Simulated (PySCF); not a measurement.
ZnCl2(OMe2)2, C₄H₁₂Cl₂O₂Zn (singlet state).
SMILES: `C[O](C)->[Zn]([Cl])([Cl])<-[O](C)C`

The calculation used TDDFT B3LYP/def2-SVPD, vertical, gas phase, core orbitals frozen in the response (PySCF). Isolated species at its PBE0-D3(BJ)/def2-SVP geometry, gas phase.

Computed states:

| state | E (eV) | f |
| --- | --- | --- |
| S1 | 6.36 | 0.019 |
| S2 | 6.38 | 0.0000 |
| S3 | 6.62 | 0.089 |
| S4 | 6.66 | 0.091 |
| S5 | 7.09 | 0.0010 |
| S6 | 7.09 | 0.0000 |
| S7 | 7.27 | 0.0001 |
| S8 | 7.29 | 0.0004 |
| S9 | 7.30 | 0.0025 |
| S10 | 7.35 | 0.0001 |
| S11 | 7.43 | 0.0000 |
| S12 | 7.45 | 0.027 |
| S13 | 7.50 | 0.0005 |
| S14 | 7.53 | 0.020 |

Broadening: Gaussians 0.5 eV wide at half height, area fixed by f = 4.319×10⁻⁹ ∫ε dν̃. The width is an assumption, not a result. The curve ends short of the highest state used, and states not computed would add to its high-energy end.

Question: Give the broadened spectrum and its maxima.

Answer: 
(E (eV), ε (L mol⁻¹ cm⁻¹)): (5.61, 2), (5.66, 5), (5.70, 8), (5.75, 17), (5.80, 35), (5.84, 58), (5.89, 106), (5.93, 166), (5.98, 282), (6.02, 419), (6.07, 668), (6.11, 946), (6.16, 1419), (6.20, 1919), (6.25, 2713), (6.30, 3706), (6.34, 4630), (6.39, 5903), (6.43, 6957), (6.48, 8212), (6.52, 9073), (6.57, 9843), (6.61, 10142), (6.66, 10062), (6.70, 9638), (6.75, 8719), (6.80, 7493), (6.84, 6402), (6.89, 5041), (6.93, 4043)

Maxima: 187 nm (6.63 eV), ε about 10000, made up of S3 (47%) and S4 (48%) (ε in L mol⁻¹ cm⁻¹; maxima over ε = 5, shares over 10%).

Question: On this curve, what absorbance would a 10⁻⁵ mol/L sample give at 193 nm over a 1 cm path?

Answer: 193 nm is 6.424 eV, where ε is about 6800 L mol⁻¹ cm⁻¹, so A = ε c l ≈ 0.068 (Beer–Lambert, with the gas-phase spectrum and the assumed width).

Question: Coming from long wavelengths, where does ε first pass 100 L mol⁻¹ cm⁻¹?

Answer: At about 211 nm (5.89 eV), 0.48 eV below S1.

Question: What would ε be at 6.63 eV, the highest of these maxima, with half the width (0.25 eV)?

Answer: About 19200 L mol⁻¹ cm⁻¹ against 10200, a factor of about 1.9; a lone state at its own centre would give exactly 2.

Run time: the TDDFT B3LYP/def2-SVPD run behind this (21 atoms in its input) took 3.4 min of wall time on 2 threads of Intel Xeon Platinum 8259CL, with a peak memory of 2 GiB. The host was shared with other jobs, which can slow a run.
